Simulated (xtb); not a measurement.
xtb input (GFN2-xTB):

```bash
xtb mol.xyz --gfn 2 --sp --chrg -1 --uhf 4
```
mol.xyz:
```
2

Fe    -0.00000000    -0.00000000    -0.05817560
H      0.00000000     0.00000000     1.51256555
```

Output:

```
           -------------------------------------------------
          |                Calculation Setup                |
           -------------------------------------------------

           -------------------------------------------------
          |                 G F N 2 - x T B                 |
           -------------------------------------------------

        Reference                      10.1021/acs.jctc.8b01176
      * Hamiltonian:
        H0-scaling (s, p, d)           1.850000    2.230000    2.230000
        zeta-weighting                 0.500000
      * Dispersion:
        s8                             2.700000
        a1                             0.520000
        a2                             5.000000
        s9                             5.000000
      * Repulsion:
        kExp                           1.500000    1.000000
        rExp                           1.000000
      * Coulomb:
        alpha                          2.000000
        third order                    shell-resolved
        anisotropic                    true
        a3                             3.000000
        a5                             4.000000
        cn-shift                       1.200000
        cn-exp                         4.000000
        max-rad                        5.000000

          ...................................................
          :                      SETUP                      :
          :.................................................:
          :  # basis functions                  11          :
          :  # atomic orbitals                  10          :
          :  # shells                            4          :
          :  # electrons                        10          :
          :  max. iterations                   250          :
          :  Hamiltonian                  GFN2-xTB          :
          :  restarted?                      false          :
          :  GBSA solvation                  false          :
          :  PC potential                    false          :
          :  electronic temp.          300.0000000     K    :
          :  accuracy                    1.0000000          :
          :  -> integral cutoff          0.2500000E+02      :
          :  -> integral neglect         0.1000000E-07      :
          :  -> SCF convergence          0.1000000E-05 Eh   :
          :  -> wf. convergence          0.1000000E-03 e    :
          :  Broyden damping             0.4000000          :
          :  net charge                         -1          :
          :  unpaired electrons                  4          :
          ...................................................

 iter      E             dE          RMSdq      gap      omega  full diag
   1     -3.4603550 -0.346035E+01  0.129E+01    0.01       0.0  T
   2     -3.4622158 -0.186080E-02  0.180E+01    0.00       1.0  T
   3     -3.4683525 -0.613677E-02  0.117E+01    0.00       1.0  T
   4     -3.3990993  0.692533E-01  0.416E+01    0.00       1.0  T
   5     -3.4674138 -0.683145E-01  0.130E+01    0.00       1.0  T
   6     -3.4541819  0.132319E-01  0.201E+01    0.00       1.0  T
   7     -3.4723829 -0.182010E-01  0.449E+00    0.00       1.0  T
   8     -3.4731473 -0.764389E-03  0.139E+00    0.00       1.0  T
   9     -3.4728838  0.263446E-03  0.244E+00    0.01       1.0  T
  10     -3.4732151 -0.331246E-03  0.616E-01    0.00       1.0  T
  11     -3.4732272 -0.120993E-04  0.328E-01    0.00       1.0  T
  12     -3.4732307 -0.346656E-05  0.175E-01    0.00       1.0  T
  13     -3.4732318 -0.110634E-05  0.773E-02    0.00       1.0  T
  14     -3.4732320 -0.231958E-06  0.283E-02    0.00       2.5  T
  15     -3.4732320 -0.324613E-07  0.851E-03    0.00       8.3  T
  16     -3.4732320  0.277880E-09  0.687E-03    0.00      10.3  T
  17     -3.4732320 -0.350314E-08  0.572E-05    0.00    1235.2  T
  18     -3.4732320  0.630607E-13  0.580E-05    0.00    1218.2  T

   *** convergence criteria satisfied after 18 iterations ***

         #    Occupation            Energy/Eh            Energy/eV
      -------------------------------------------------------------
         1        2.0000           -0.1859846              -5.0609
         2        1.7638           -0.0610750              -1.6619
         3        1.7638           -0.0610750              -1.6619
         4        1.2313           -0.0588188              -1.6005
         5        1.2313           -0.0588188              -1.6005
         6        1.0099           -0.0555850              -1.5125
         7        0.5000            0.0723781               1.9695 (HOMO)
         8        0.5000            0.0723781               1.9695 (LUMO)
         9                          0.0947121               2.5772
        10                          0.9192510              25.0141
      -------------------------------------------------------------
                  HL-Gap            0.0000000 Eh            0.0000 eV
             Fermi-level            0.0062090 Eh            0.1690 eV

 SCC (total)                   0 d,  0 h,  0 min,  0.001 sec
 SCC setup                      ...        0 min,  0.000 sec (  3.672%)
 Dispersion                     ...        0 min,  0.000 sec (  1.499%)
 classical contributions        ...        0 min,  0.000 sec (  0.647%)
 integral evaluation            ...        0 min,  0.000 sec ( 11.220%)
 iterations                     ...        0 min,  0.001 sec ( 72.246%)
 molecular gradient             ...        0 min,  0.000 sec (  6.294%)
 printout                       ...        0 min,  0.000 sec (  3.888%)

         :::::::::::::::::::::::::::::::::::::::::::::::::::::
         ::                     SUMMARY                     ::
         :::::::::::::::::::::::::::::::::::::::::::::::::::::
         :: total energy              -3.470760514610 Eh    ::
         :: gradient norm              0.046326181853 Eh/a0 ::
         :: HOMO-LUMO gap              0.000000000167 eV    ::
         ::.................................................::
         :: SCC energy                -3.473232029222 Eh    ::
         :: -> isotropic ES            0.120870517702 Eh    ::
         :: -> anisotropic ES          0.003079893017 Eh    ::
         :: -> anisotropic XC          0.001885459603 Eh    ::
         :: -> dispersion             -0.000248495803 Eh    ::
         :: repulsion energy           0.002471514612 Eh    ::
         :: add. restraining           0.000000000000 Eh    ::
         :: total charge              -1.000000000061 e     ::
         :::::::::::::::::::::::::::::::::::::::::::::::::::::

           -------------------------------------------------
          |                Property Printout                |
           -------------------------------------------------

    * Orbital Energies and Occupations

         #    Occupation            Energy/Eh            Energy/eV
      -------------------------------------------------------------
         1        2.0000           -0.1859846              -5.0609
         2        1.7638           -0.0610750              -1.6619
         3        1.7638           -0.0610750              -1.6619
         4        1.2313           -0.0588188              -1.6005
         5        1.2313           -0.0588188              -1.6005
         6        1.0099           -0.0555850              -1.5125
         7        0.5000            0.0723781               1.9695 (HOMO)
         8        0.5000            0.0723781               1.9695 (LUMO)
         9                          0.0947121               2.5772
        10                          0.9192510              25.0141
      -------------------------------------------------------------
                  HL-Gap            0.0000000 Eh            0.0000 eV
Note: The following floating-point exceptions are signalling: IEEE_DENORMAL
normal termination of xtb
             Fermi-level            0.0062090 Eh            0.1690 eV

     #   Z          covCN         q      C6AA      α(0)
     1  26 Fe       0.855    -0.644    32.642    17.536
     2   1 H        0.855    -0.356    35.306     9.310

 Mol. C6AA /au·bohr⁶  :        122.634631
 Mol. C8AA /au·bohr⁸  :       5319.428188
 Mol. α(0) /au        :         26.845684

Wiberg/Mayer (AO) data.
largest (>0.10) Wiberg bond orders for each atom

 ---------------------------------------------------------------------------
     #   Z sym  total        # sym  WBO       # sym  WBO       # sym  WBO
 ---------------------------------------------------------------------------
     1  26 Fe   0.874 --     2 H    0.874
     2   1 H    0.874 --     1 Fe   0.874
 ---------------------------------------------------------------------------

Topologies differ in total number of bonds
Writing topology from bond orders to xtbtopo.mol

molecular dipole:
                 x           y           z       tot (Debye)
 q only:        0.000       0.000      -0.946
   full:        0.000      -0.000      -1.583       4.024
molecular quadrupole (traceless):
                xx          xy          yy          xz          yz          zz
 q only:        1.457       0.000       1.457       0.000       0.000      -2.913
  q+dip:        1.304       0.000       1.304      -0.000       0.000      -2.608
   full:        1.225      -0.000       1.225      -0.000       0.000      -2.451

           -------------------------------------------------
          | TOTAL ENERGY               -3.470760514610 Eh   |
          | GRADIENT NORM               0.046326181853 Eh/α |
          | HOMO-LUMO GAP               0.000000000167 eV   |
           -------------------------------------------------

------------------------------------------------------------------------
------------------------------------------------------------------------
 total:
 SCF:
```
